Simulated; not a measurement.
The rutherfordium ion Rf+, 103 electrons, occupied as [Rn] 5f14 6d1 7s2 (the NIST ground configuration).

Calculated with a radial shooting solver on a logarithmic mesh with Libxc functionals: scalar-relativistic Kohn-Sham, PBE, spin-unpolarised, spherical densities, finite nucleus; Fermi nuclear charge, rms radius 5.95 fm (estimated from 0.836 A^(1/3) + 0.57 fm).

Energy parts (eV):
| part | energy |
|---|---|
| total | -1046568.51 |
| kinetic | 1308934.00 |
| electron-nucleus | -2720357.26 |
| Hartree | 380973.25 |
| exchange-correlation | -16118.51 |

Orbitals (lengths in bohr, moments of r in powers of bohr; <r^-3> diverges for s and p1/2):
1s: occ. 2; eigenvalue (eV) -157653.7; <r^4> 9.865e-08; <r> 0.01124
2s: occ. 2; eigenvalue (eV) -30987.54; <r^4> 0.00001262; <r> 0.04712
2p: occ. 6; eigenvalue (eV) -24420.46; <r^4> 0.00001338; <r> 0.04576; <r^-3> 81660
3s: occ. 2; eigenvalue (eV) -8126.517; <r^4> 0.0004447; <r> 0.1222
3p: occ. 6; eigenvalue (eV) -6351.735; <r^4> 0.0005948; <r> 0.1295; <r^-3> 20810
3d: occ. 10; eigenvalue (eV) -5097.775; <r^4> 0.0004697; <r> 0.1187; <r^-3> 2028
4s: occ. 2; eigenvalue (eV) -2220.580; <r^4> 0.008482; <r> 0.2615
4p: occ. 6; eigenvalue (eV) -1644.079; <r^4> 0.01274; <r> 0.2876; <r^-3> 5831
4d: occ. 10; eigenvalue (eV) -1166.090; <r^4> 0.01556; <r> 0.2969; <r^-3> 529.8
4f: occ. 14; eigenvalue (eV) -695.4161; <r^4> 0.01512; <r> 0.2850; <r^-3> 123.3
5s: occ. 2; eigenvalue (eV) -532.0315; <r^4> 0.1324; <r> 0.5253
5p: occ. 6; eigenvalue (eV) -344.8948; <r^4> 0.2310; <r> 0.5998; <r^-3> 1557
5d: occ. 10; eigenvalue (eV) -177.9291; <r^4> 0.4314; <r> 0.6881; <r^-3> 120.3
5f: occ. 14; eigenvalue (eV) -25.9265; <r^4> 2.267; <r> 0.9395; <r^-3> 16.36
6s: occ. 2; eigenvalue (eV) -85.5924; <r^4> 3.029; <r> 1.140
6p: occ. 6; eigenvalue (eV) -41.7375; <r^4> 8.533; <r> 1.453; <r^-3> 241.6
6d: occ. 1; eigenvalue (eV) -9.3900; <r^4> 91.32; <r> 2.449; <r^-3> 7.262
7s: occ. 2; eigenvalue (eV) -12.4672; <r^4> 159.1; <r> 3.031

The highest occupied level is 6d at -9.390 eV. Summed over all electrons, <r^2> = 71.53 bohr^2, which gives a Langevin (diamagnetic) susceptibility term of -56.6 x 10^-6 cm^3/mol. The electron density at the nucleus is 1.951e+07 e/bohr^3 (large components only). The density falls to 0.001 e/bohr^3 at r = 4.56 bohr.

Timing: the calculation behind this took 0.34 s of wall time on one thread (processor not recorded).
